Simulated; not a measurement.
Input (CCSD(T)/cc-pwCVTZ): A basis named .json is the Basis Set Exchange file of that set.

Input:
```yaml
crystal:
  periodic: [false, false, false]
  atoms:
    - {symbol: C, position_ang: [-1.79943925, -0.19554981, -0.30553247]}
    - {symbol: C, position_ang: [-0.51248260, -0.03502748, 0.50256221]}
    - {symbol: C, position_ang: [0.78164241, 0.06731417, -0.37023331]}
    - {symbol: O, position_ang: [1.90548821, 0.20653768, 0.30822573]}
    - {symbol: H, position_ang: [-1.75734433, -1.09873935, -0.92416679]}
    - {symbol: H, position_ang: [-1.93721244, 0.65229267, -0.98554235]}
    - {symbol: H, position_ang: [-2.69584437, -0.26564432, 0.32170343]}
    - {symbol: H, position_ang: [-0.55987408, 0.86668066, 1.12501284]}
    - {symbol: H, position_ang: [-0.38022345, -0.88223410, 1.18631418]}
    - {symbol: H, position_ang: [0.54328338, 0.91190750, -1.10595370]}
    - {symbol: H, position_ang: [0.72498623, -0.85698583, -1.04395209]}
basis:
  gaussian:
    orbitals: cc-pwCVTZ.json
total_charge: -1
magnetization: {spin_polarized: false}
correlation: {method: ccsd_t, electrons: outside_noble_gas}
```

Output:

```
WARN dft: RAYON_NUM_THREADS=4 ignored (pool sized by the plan → 4); use --threads N
Functional definition: HF
integrals: 1.96 GiB planned
1553 factors; integrals over basis functions are off by at most 1.1e-3 eV
mean field: 1.15 GiB planned
mean field evaluation 1: about -5236.4725 eV, gradient 3.3e1 eV
mean field evaluation 2: about -5236.7725 eV, gradient 3.4e1 eV
mean field evaluation 4: about -5239.5102 eV, gradient 4.8e0 eV
mean field evaluation 8: about -5239.5777 eV, gradient 2.3e-1 eV
mean field evaluation 16: about -5236.4731 eV, gradient 3.3e1 eV
mean field -5239.57787685 eV, -192.5509354609 hartree, gradient 8.0e-6 eV, S^2 0.000000; 0 other end points of the search recorded, 0 dependent functions left out
4 core orbitals not correlated
reference -5239.57787685 eV, -192.5509354609 hartree; 13, 13 occupied and 253, 253 virtual orbitals, 1553 factors
second order -21.78245168 eV of doubles, -0.00000000 eV of singles
coupled cluster: 5.05 GiB planned
cycle   1  -21.96228658 eV  change   -1.8e-1 eV  update   1.1e-1
cycle   2  -22.47077706 eV  change   -5.1e-1 eV  update   3.4e-2
cycle   3  -22.61400834 eV  change   -1.4e-1 eV  update   2.0e-2
cycle   4  -22.61051515 eV  change    3.5e-3 eV  update   5.8e-3
cycle   5  -22.60751777 eV  change    3.0e-3 eV  update   3.5e-3
cycle   6  -22.60849639 eV  change   -9.8e-4 eV  update   1.6e-3
cycle   7  -22.60846976 eV  change    2.7e-5 eV  update   7.3e-4
cycle   8  -22.60818242 eV  change    2.9e-4 eV  update   3.4e-4
cycle   9  -22.60817908 eV  change    3.3e-6 eV  update   1.4e-4
cycle  10  -22.60833531 eV  change   -1.6e-4 eV  update   7.0e-5
cycle  11  -22.60824355 eV  change    9.2e-5 eV  update   3.2e-5
cycle  12  -22.60823861 eV  change    4.9e-6 eV  update   1.4e-5
perturbative correction -0.92202558 eV, -0.0338838151 hartree
Total energy: -5263.10814104 eV, -193.4156567204 hartree
```
